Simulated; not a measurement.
System: C₆H₁₁, charge 0, multiplicity 2. It need not be the lowest isomer of its formula. 
Structure (B3LYP-D3(BJ)/def2-TZVP minimum search):
SMILES: C(C)C/[C]=C\C
```xyz
17

C      2.8421     0.3378     0.5537
C      1.5145     0.7355    -0.0823
C      0.5659    -0.4602    -0.2540
C     -0.7181    -0.1094    -0.8710
C     -1.9969    -0.0527    -0.6028
C     -2.6385    -0.4387     0.7114
H      3.5010     1.2003     0.6666
H      2.6909    -0.0975     1.5445
H      3.3648    -0.4030    -0.0563
H      1.0176     1.4945     0.5273
H      1.6883     1.1911    -1.0602
H      0.3833    -0.9191     0.7314
H      1.0651    -1.2299    -0.8534
H     -2.6828     0.2972    -1.3733
H     -1.8997    -0.7784     1.4369
H     -3.1748     0.4111     1.1420
H     -3.3672    -1.2403     0.5642
```
Charge 0, spin multiplicity 2.

Basis-set convergence of Hartree-Fock and CCSD correlation energies (hartree) with the program. Correlated levels leave the core frozen unless marked. Open shells are spin-unrestricted. Spin-orbit coupling is left out. Non-relativistic.

The UHF reference is spin-contaminated (<S^2> 0.16 over the pure value in the largest basis). 

```
basis    functions       E(HF)  E(corr, CCSD)
-------  ---------  ----------  -------------
cc-pVDZ        139  -233.55786       -0.89002
cc-pVTZ        334         ___            ___
```

### Question
Some entries are withheld; supply them.

### Answer

- cc-pVTZ, E(HF): -233.62135
- cc-pVTZ, E(corr, CCSD): -1.05574
